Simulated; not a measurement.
Isoelectronic series with 44 electrons, each ion in its NIST ground configuration. All-electron calculation, scalar-relativistic Kohn-Sham, r2SCAN, spin-polarised, spherical densities, finite nucleus; open shells are filled with parallel spins first (spin-orbit coupling, left out, can overturn this in heavy ions); meta-GGA in the generalised Kohn-Sham scheme; Fermi nuclear charge, rms radius of each element as measured or else 0.836 A^(1/3) + 0.57 fm. Program: a radial shooting solver on a logarithmic mesh with Libxc functionals. Total energies (hartree) and orbital eigenvalues (eV) (* marks an orbital that is empty in some or all of the ions):

ion    configuration  E (hartree)   5s down*    4d down     5s up*
Ru      [Kr] 4d7 5s1  -4531.39370    -2.7565    -3.4574    -5.0289
In5+        [Kr] 4d8  -5875.59602   -56.3328   -82.5982   -57.4389
Xe10+       [Kr] 4d8  -7418.22972  -145.9981  -217.3451  -147.4993
Pr15+       [Kr] 4d8   -9163.9897  -267.6328  -398.7640  -269.5222
Gd20+       [Kr] 4d8  -11119.2260  -420.7170  -625.1456  -422.9951
Tm25+       [Kr] 4d8  -13291.8099  -605.5824  -895.8877  -608.2519
W30+        [Kr] 4d8  -15690.9636  -822.9979  -1210.804  -826.0633
Au35+       [Kr] 4d8  -18327.8599  -1074.081  -1569.915  -1077.548
Po40+       [Kr] 4d8  -21215.6159  -1360.275  -1973.366  -1364.152
Ac45+       [Kr] 4d8  -24370.2309  -1683.406  -2421.388  -1687.701
Pu50+       [Kr] 4d8  -27810.3578  -2045.699  -2914.280  -2050.424
Es55+       [Kr] 4d8  -31561.8080  -2450.105  -3452.378  -2455.272
Rf60+       [Kr] 4d8  -35651.7041  -2900.014  -4036.086  -2905.635

Run times: 13 timed runs behind this took 0.13 to 0.16 s of wall time each (median 0.14 s), on one thread (processor not recorded).
